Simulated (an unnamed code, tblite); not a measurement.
Cost and result up the ladder for AlCl2Me (CH₃AlCl₂) (7 atoms). Charge 0, multiplicity 1. Geometry: PBE0-D4/def2-SVP.

```xyz
7

Al   -0.0914    0.4902   -0.8142
Cl    0.0913    2.5808   -0.8682
Cl   -0.4388   -0.4555   -2.6557
C     0.0728   -0.5035    0.8332
H     1.1371   -0.7019    1.0439
H    -0.4416   -1.4747    0.7747
H    -0.3295    0.0646    1.6861
```

The unnamed code on 4 threads of Arm Neoverse V2 on a shared host; xTB runs through tblite. Times are rough, summed over both states, and most runs start from the orbitals of an earlier one. PBE0-D4/def2-TZVP serves as the yardstick here, not as an exact answer. The other state is a doublet.

The xTB rows come from tblite. HOMO above LUMO, or a gap near zero within one spin, warns that the state may not be the lowest or that an electron is smeared out.

Run but left out: PBE-D4/def2-TZVP (charge +1 doublet: an occupied level 0.03 eV above an empty one).

Raw xTB energies of ions are shifted by several eV.

```csv
level,functions,vertical IE (eV),difference from PBE0-D4/def2-TZVP (eV),remarks
GFN1-xTB,37,14.95,4.04,–
r2SCAN-D4/def2-TZVP,160,10.68,-0.23,gap within one spin near zero (+1 doublet)
GFN2-xTB,34,14.16,3.25,–
PBE0-D4/def2-TZVP (with forces),160,10.91,0.00,–
```

**Question.** Estimate how long each takes.

**Answer.** PBE0-D4/def2-TZVP (with forces) 4.6 s; r2SCAN-D4/def2-TZVP 6.2 s. On shared hardware such times vary by a factor of up to 3.
